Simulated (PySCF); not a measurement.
C₆ coefficients of unlike pairs at PBE

Calculated with PySCF 2.14 from the dipole response of each species, C₆(A,B) = (3/π) ∫ α_A(iu) α_B(iu) du, in atomic units, from isotropic polarisabilities. For ions this is the dispersion term alone; charge-induced terms of lower order in 1/R come first.

| species | configuration | basis | relativity | α (bohr³) | C₆ (like pair) |
| --- | --- | --- | --- | --- | --- |
| Be²⁺ | 1s2 (1S) | def2-TZVPPD (5s4p1d) | none | 0.04444 | 0.008898 |
| Zn | [Ar] 3d10 4s2 (1S) | aug-cc-pwCVTZ-PP with ECP10MDF (8s8p7d4f3g) | core potential | 38.28 | 272.2 |
| Rh²⁺ | [Kr] 4d7 (4F) | x2c-TZVPPall with one added diffuse shell each of s, p, d, f type (9s7p7d3f1g) | spin-free X2C | 7.620 | 40.33 |
| Rn⁺ | [Xe] 4f14 5d10 6s2 6p5 (2P) | def2-QZVPPD with the def2 core potential (60 electrons) (8s7p5d4f1g) | core potential | 22.58 | 230.9 |

(1) Estimate C₆ for Rn⁺ with Rh²⁺.

No spin-orbit coupling is included.

The other pairs:

```csv
pair,C₆
"Rh²⁺, Zn",88.65
"Rn⁺, Zn",232.4
"Zn, Be²⁺",0.7357
"Rh²⁺, Be²⁺",0.4518
"Rn⁺, Be²⁺",0.9230
```

Answers

(1) The integral gives 94.32. The combination rule 2 C_A C_B / (C_A α_B/α_A + C_B α_A/α_B) gives 94.34 and the geometric mean 96.51.
